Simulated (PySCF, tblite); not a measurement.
Species: C4H12N2Si.
Atom-mapped SMILES: `[CH3:1][C@H:2]1[CH2:3][CH2:4][Si:5]1([NH2:6])[NH2:7]` (hydrogens: H8, H9, H10 on C1; H11 on C2; H12, H13 on C3; H14, H15 on C4; H16, H17 on N6; H18, H19 on N7)

Structure used (GFN2-xTB), in Å, numbered top down from 1:
```
atom  x, y, z in Å
C1    -1.417    1.555    0.501
C2    -0.940    0.112    0.468
C3    -1.310   -0.655   -0.821
C4     0.027   -1.361   -1.124
Si5    0.919   -0.274    0.173
N6     1.770   -0.829    1.568
N7     2.007    0.849   -0.558
H8    -1.094    2.044    1.418
H9    -1.014    2.113   -0.342
H10   -2.505    1.605    0.452
H11   -1.350   -0.401    1.341
H12   -1.563    0.046   -1.616
H13   -2.148   -1.340   -0.697
H14   -0.013   -2.419   -0.870
H15    0.328   -1.293   -2.167
H16    2.752   -1.017    1.459
H17    1.342   -1.545    2.130
H18    2.509    1.472    0.053
H19    1.690    1.346   -1.374
```

Jobs on this species (19 atoms, 64 electrons) with PySCF (density fitting) and tblite. Hardware of each: an Intel Xeon at 2.50 GHz with one thread, shared host. The host was shared with other jobs, so the times are rough.

```csv
level and settings,work,basis functions,SCF cycles,wall time
GFN2-xTB,L-BFGS relaxation,–,–,–
PBE0/pcSseg-1,"shieldings, ring-centre shieldings, charges and field gradients, density and orbital grids written",186,12,1.9 min
GFN2-xTB,Hessian by finite differences,–,–,–
```

Question: Fill in the missing figures.

Answer: 
